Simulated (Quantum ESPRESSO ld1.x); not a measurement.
Q: These are the eigenvalues of the occupied orbitals of an atom or ion with whole-number occupations (eV). Method: scalar-relativistic Kohn-Sham, LDA (Slater exchange, Perdew-Wang correlation), spin-polarised, spherical densities, point nucleus; computed with ld1.x of Quantum ESPRESSO 7.5.

| orbital | eigenvalue |
|---|---|
| 1s up | -158786 |
| 1s down | -158782 |
| 2s up | -34683.1 |
| 2s down | -34680.6 |
| 2p up | -28327.8 |
| 2p down | -28324.6 |
| 3s up | -12186.4 |
| 3s down | -12183.1 |
| 3p up | -10444.0 |
| 3p down | -10440.4 |
| 3d up | -9264.32 |
| 3d down | -9260.97 |
| 4s up | -5925.78 |
| 4s down | -5913.54 |
| 4p up | -5278.90 |
| 4p down | -5266.43 |

Which element is it, and in what charge state? The configuration may be excited. Open shells, if any, are filled with parallel spins first.

A: Z = 103, lawrencium, charge +69: Lr69+ in [Ar] 3d10 4s2 4p4. The list shows which subshells hold electrons but not how many an open one holds; the 1s level, -5835.3 hartree, gives Z - s = 108.0 by -(Z - s)^2/2, which with screening and relativity narrows Z to a few neighbours, and the depths of the outer levels then fix element, charge and occupations together.

The calculation behind this needed 1.8 s on one thread (processor not recorded).
